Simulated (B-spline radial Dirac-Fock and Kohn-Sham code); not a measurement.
**Photoelectron lines of No⁶⁺ at 5350 eV**

System: No⁶⁺, configuration [Rn] 5f10.

Method: Dirac-Hartree-Slater photoionisation with all multipoles and Dirac-Fock thresholds. Computed with a radial atomic solver. The asymmetry parameter β is from the dipole term alone. Kinetic energies are from the vacuum level. Open shells are spread statistically over j, without multiplet splitting.

The last column is dσ/dΩ = σ/(4π) · [1 − (β/2) P₂(cos θ)] at θ = 0° from the beam of unpolarised light.

```tsv
subshell	electrons	binding (eV)	kinetic (eV)	σ (kb)	β	dσ/dΩ (kb/sr)
3d3/2	4	5134.8	215.2	110	0.36	7.16
3d5/2	6	4849.3	500.7	?	?	?
4s	2	2207.2	3142.8	5.25	1.54	0.0967
4p1/2	2	1999.1	3350.9	6.53	1.59	0.107
4p3/2	4	1577.4	3772.6	18.0	1.53	0.335
4d3/2	4	1252.5	4097.5	19.9	1.33	0.527
4d5/2	6	1178.5	4171.5	26.6	1.38	0.661
4f5/2	6	749.0	4601.0	10.4	1.07	0.386
4f7/2	8	728.9	4621.1	12.6	1.03	0.487
5s	2	596.2	4753.8	1.66	1.59	0.0269
5p1/2	2	507.5	4842.5	1.96	1.69	0.0239
5p3/2	4	397.5	4952.5	4.84	1.63	0.0721
5d3/2	4	265.3	5084.7	4.35	1.42	0.100
5d5/2	6	248.6	5101.4	5.73	1.42	0.133
5f5/2	4.29	101.1	5248.9	1.11	1.08	0.0406
5f7/2	5.71	98.29	5251.7	1.33	1.04	0.0510
6s	2	157.6	5192.4	0.393	1.61	0.00617
6p1/2	2	125.8	5224.2	0.416	1.71	0.00473
6p3/2	4	103.3	5246.7	0.947	1.64	0.0134
```

Task: What are σ and β for 3d5/2?

Result: σ = 147 kb, the largest of all subshells and 39 % of the total, and β = 0.73, which gives dσ/dΩ = 7.44 kb/sr.

Run: 12 s of CPU time on 1 thread of Intel(R) Xeon(R) Platinum 8375C CPU @ 2.90GHz (shared host), peak memory 0.45 GiB.
